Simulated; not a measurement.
C₂₉H₁₂N₄ORu⁺, that is RuCO tetraethynylporphyrin with one electron fewer. Charge 1, multiplicity 2. Geometry PBE-D4/def2-SVP, that of the neutral singlet; atoms count from 1.

```xyz
47

C     5.8126   -0.4019   -1.8935
C     4.6501   -0.3309   -1.5092
C     3.2965   -0.2495   -1.0604
C     3.0535    0.4256    0.1604
C     4.0818    1.0147    0.9858
C     3.4525    1.5610    2.0751
C     2.0402    1.3054    1.9142
N     1.8154    0.6061    0.7448
C     1.0442    1.7065    2.8375
C     1.4710    2.4303    3.9926
C     1.8378    3.0507    4.9848
C    -0.3395    1.4319    2.7138
C    -1.3374    1.8160    3.6845
C    -2.5445    1.3679    3.2120
C    -2.2829    0.7101    1.9532
N    -0.9324    0.7523    1.6680
C    -3.2753    0.1008    1.1474
C    -4.6263    0.1644    1.6066
C    -5.7861    0.2183    2.0016
C    -3.0310   -0.5822   -0.0688
C    -4.0504   -1.2335   -0.8578
C    -3.4207   -1.7824   -1.9456
C    -2.0172   -1.4655   -1.8205
N    -1.7962   -0.7394   -0.6668
C    -1.0221   -1.8612   -2.7470
C    -1.4456   -2.6065   -3.8895
C    -1.8092   -3.2476   -4.8698
C     0.3623   -1.5911   -2.6208
C     1.3689   -2.0351   -3.5564
C     2.5756   -1.5847   -3.0851
C     2.3052   -0.8659   -1.8620
N     0.9514   -0.8853   -1.5903
H     6.8370   -0.4632   -2.2331
H     5.1510    0.9966    0.7509
H     3.8937    2.0879    2.9273
H     2.1612    3.5985    5.8588
H    -1.1235    2.3548    4.6133
H    -3.5351    1.4598    3.6691
H    -6.8085    0.2667    2.3493
H    -5.1124   -1.2656   -0.5936
H    -3.8544   -2.3619   -2.7670
H    -2.1300   -3.8114   -5.7345
H     1.1625   -2.6258   -4.4547
H     3.5733   -1.7259   -3.5133
Ru   -0.0120    0.0830   -0.0486
C    -0.2302    1.6016   -0.9377
O    -0.3746    2.6055   -1.5253
```

In the def2 sets Ru takes a core potential; there is no spin–orbit coupling. Single mean-field runs in def2-SVP are fitted with def2-universal-jkfit.

(1) Estimate the Mulliken populations of the heavy atoms from the PBE0/def2-SVP orbitals of the program.

(2) Where does the spin sit?

(3) And the Mayer bond orders between heavy atoms (over 0.3, the first 40 of 42)?

## Answers

(1) 
```csv
atom,charge (e),spin (α − β),d electrons
C1,-0.36,0.18,–
C2,0.27,-0.10,–
C3,0.08,0.25,–
C4,0.12,-0.08,–
C5,0.02,0.00,–
C6,0.02,0.00,–
C7,0.12,-0.08,–
N8,-0.36,0.08,–
C9,0.08,0.25,–
C10,0.27,-0.10,–
C11,-0.36,0.18,–
C12,0.12,-0.08,–
C13,0.02,0.00,–
C14,0.02,0.00,–
C15,0.12,-0.08,–
N16,-0.36,0.08,–
C17,0.08,0.25,–
C18,0.27,-0.10,–
C19,-0.36,0.18,–
C20,0.12,-0.08,–
C21,0.02,0.00,–
C22,0.02,0.00,–
C23,0.12,-0.08,–
N24,-0.36,0.08,–
C25,0.08,0.25,–
C26,0.27,-0.10,–
C27,-0.36,0.18,–
C28,0.12,-0.08,–
C29,0.02,0.00,–
C30,0.02,0.00,–
C31,0.12,-0.08,–
N32,-0.36,0.08,–
Ru45,0.37,0.01,6.77
C46,0.28,0.00,–
O47,-0.09,0.00,–
```
Mulliken values depend strongly on the basis.

(2) Summed by element: C 0.71, N 0.32, H -0.03, Ru 0.01, O 0.00, of 1 unpaired in all. Largest on single atoms: C3 0.25, C9 0.25, C25 0.25.

(3) N8–Ru45 0.58 (2.06 Å); N16–Ru45 0.58 (2.06 Å); N24–Ru45 0.58 (2.06 Å); N32–Ru45 0.58 (2.06 Å); Ru45–C46 1.51 (1.77 Å); C1–C2 2.40 (1.23 Å); C2–C3 1.04 (1.43 Å); C3–C4 1.25 (1.42 Å); C3–C31 1.25 (1.42 Å); C4–C5 1.19 (1.44 Å); C4–N8 1.24 (1.38 Å); C5–C6 1.53 (1.37 Å); C6–C7 1.19 (1.44 Å); C7–N8 1.24 (1.38 Å); C7–C9 1.25 (1.42 Å); C9–C10 1.04 (1.43 Å); C9–C12 1.25 (1.42 Å); C10–C11 2.40 (1.23 Å); C12–C13 1.19 (1.44 Å); C12–N16 1.24 (1.38 Å); C13–C14 1.53 (1.37 Å); C14–C15 1.19 (1.44 Å); C15–N16 1.24 (1.38 Å); C15–C17 1.25 (1.42 Å); C17–C18 1.04 (1.43 Å); C17–C20 1.25 (1.42 Å); C18–C19 2.40 (1.23 Å); C20–C21 1.19 (1.44 Å); C20–N24 1.24 (1.38 Å); C21–C22 1.53 (1.37 Å); C22–C23 1.19 (1.44 Å); C23–N24 1.24 (1.38 Å); C23–C25 1.25 (1.42 Å); C25–C26 1.04 (1.43 Å); C25–C28 1.25 (1.42 Å); C26–C27 2.40 (1.23 Å); C28–C29 1.19 (1.44 Å); C28–N32 1.24 (1.38 Å); C29–C30 1.53 (1.37 Å); C30–C31 1.19 (1.44 Å).
